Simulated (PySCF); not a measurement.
**Mass spectrum arithmetic for Hf(C5H4SMe)Cl3**

Species: Hf(C5H4SMe)Cl3, `CS[c-]12->[Hf+]345([Cl])([Cl])([Cl])<-[cH]([cH]->3[cH]->41)[cH]->52`.

All values are calculated from tables of isotopes.

Task: Molar mass and exact mass?

Result: For C6H7Cl3HfS, with standard atomic weights, 1 × 178.490 + 6 × 12.011 + 1 × 32.060 + 7 × 1.008 + 3 × 35.450 = 396.022 g/mol. From the most abundant isotopes (180Hf, 12C, 32S, 1H, 35Cl), 1 × 179.946550 + 6 × 12.000000 + 1 × 31.972071 + 7 × 1.007825 + 3 × 34.968853 = 395.8800 u.

Task: What cluster does the molecular ion M+• show when like nominal masses merge?

Result: 
| nominal mass | m/z (centroid) | relative intensity |
| --- | --- | --- |
| 390 | 389.8729 | 0.2 |
| 392 | 391.8741 | 8.1 |
| 393 | 392.8761 | 28.5 |
| 394 | 393.8758 | 50.9 |
| 395 | 394.8757 | 52.0 |
| 396 | 395.8767 | 100.0 |
| 397 | 396.8750 | 37.4 |
| 398 | 397.8752 | 69.9 |
| 399 | 398.8741 | 13.4 |
| 400 | 399.8729 | 21.1 |
| 401 | 400.8732 | 2.5 |
| 402 | 401.8702 | 2.6 |
| 403 | 402.8721 | 0.2 |

Cut off at 0.1 %. One electron mass, 0.00055 u, is taken off. Abundances used (%; other tables differ somewhat): 174Hf 0.16, 176Hf 5.26, 177Hf 18.6, 178Hf 27.28, 179Hf 13.62, 180Hf 35.08; 12C 98.93, 13C 1.07; 32S 94.93, 33S 0.76, 34S 4.29, 36S 0.02; 1H 99.9885, 2H 0.0115; 35Cl 75.78, 37Cl 24.22.

Task: Which m/z would the protonated, sodiated and deprotonated molecule have?

Result: [M+H]+ 396.8872, [M+Na]+ 418.8692, [M−H]− 394.8727, for the monoisotopic species (arithmetic only; whether such ions form is another matter).

Task: Protons, neutrons, electrons, and exact less nominal mass of the monoisotopic species?

Result: 182 protons, 214 neutrons and 182 electrons; 395.8800 − 396 = -0.1200 u.

Task: What share of all molecules is the monoisotopic species?

Result: 0.3508 × 0.9893^6 × 0.9493 × 0.999885^7 × 0.7578^3 = 13.58 %.

Task: What is the composition by mass?

Result: Hf 45.07 %, C 18.20 %, S 8.10 %, H 1.78 %, Cl 26.85 %.

Timing: the PBE0-D3(BJ)/def2-SVP geometry optimisation behind this (18 atoms in its input) lasted 32 min of wall time on one thread of Arm Neoverse V1, with a peak memory of 1.3 GiB. The host was shared, so the time is rough.
